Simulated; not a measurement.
Ideal-gas functions of `F[SiH]1C=N1` at 600 K and 1 bar, from a frequency run at PBE0-D4/def2-TZVP.

Molar mass 75.12 g/mol, point group C1 (symmetry number 1), electronic degeneracy 1, moments of inertia 26.363, 106.504, 107.787 u Å². Harmonic wavenumbers (cm⁻¹, unscaled): 288, 300, 574, 726, 805, 839, 856, 983, 1206, 1545, 2325, 3113.

Use S(trans) = R[1.5 ln M + 2.5 ln T − 1.1517]; rotational temperatures θ = 24.2544 K / I; S(rot) = R[ln(√π/σ · √(T³/θAθBθC)) + 1.5]; for each mode x = 1.438777 ν̃/T, S = R[x/(eˣ − 1) − ln(1 − e⁻ˣ)] and H = RT x/(eˣ − 1); 1 cm⁻¹ = 0.0119627 kJ/mol; R = 8.31446 J/(mol·K).

Question: By hand: the entropy, in J/(mol·K).

Answer: Translation 177.3. Rotation: θ = 0.92, 0.2277, 0.225 K, giving 109.7. Vibration, mode by mode: 11.56, 11.23, 6.28, 4.68, 4.03, 3.78, 3.66, 2.88, 1.89, 0.98, 0.21, 0.04, in all 51.2. Electronic 0.0. Sum 338.2 J/(mol·K).

Question: By hand: H − E and G − E in kJ/mol, counted from the electronic energy.

Answer: Zero-point energy ½ × 13560 × 0.0119627 = 81.1; thermal vibration 18.4; translation, rotation and pV give 4 RT = 20.0. H − E = 119.5 kJ/mol, and G − E = 119.5 − 600 × 338.2/1000 = -83.4 kJ/mol.

Vibration gives 15 % of the entropy. The sum counts one conformer and one mirror image; others add a mixing term.

Wall-clock times of runs on this molecule (6 atoms): PBE0-D4/def2-TZVP relaxation, 20 s; PBE0-D4/def2-TZVP vibrational analysis, 59 s. They ran on 2 threads of Arm Neoverse V1. The hosts were shared, and the program was a development build.
